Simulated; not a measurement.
Values are calculated unless marked as measured or tabulated.
All-electron atom: Po14+ in [Xe] 4f14 5d2. Level of theory: non-relativistic Kohn-Sham, LB94 model potential, spin-polarised, spherical densities, point nucleus; open shells are filled with parallel spins first (spin-orbit coupling, left out, can overturn this in heavy ions); relativity is left out, which matters for an element this heavy (a radial shooting solver on a logarithmic mesh with Libxc functionals).

Normalised radial functions P(r) = r R(r), r in bohr:

```
   r/bohr * 4f up, o 5s up, + 5s down (the largest magnitude, 1.54, reaches the edge; | marks zero, & curves that meet)
 0.001351                             *&
 0.002031                             * &
 0.003055                             *  &
 0.004593                             *  &
 0.006853                             *   &
  0.01031                             *   &
   0.0155                             *  &
   0.0233                             &
  0.03505                        +o   *
   0.0527                      &      |*
  0.07925                           & |  *
   0.1192                             |       &*
   0.1792                             |     &           *
   0.2695                   &         |                          *
   0.4021                   &         |                          *
   0.6046                             |             o+ *
   0.9093                             |     *               &
    1.367                             |*      &
    2.056                             *&
    3.092                             &
```

4f up: eigenvalue -474.58 eV, 0 radial nodes, <r> = 0.414 bohr, 90 % of the charge inside 0.646 bohr. 5s up: eigenvalue -393.58 eV, 4 radial nodes at r = 0.0229, 0.0852, 0.213, 0.481 bohr, <r> = 0.855 bohr, 90 % of the charge inside 1.20 bohr. 5s down: eigenvalue -393.37 eV, 4 radial nodes at r = 0.0229, 0.0852, 0.213, 0.481 bohr, <r> = 0.853 bohr, 90 % of the charge inside 1.20 bohr.

Time and hardware: the run behind this took 0.18 s of wall time on one thread (processor not recorded).
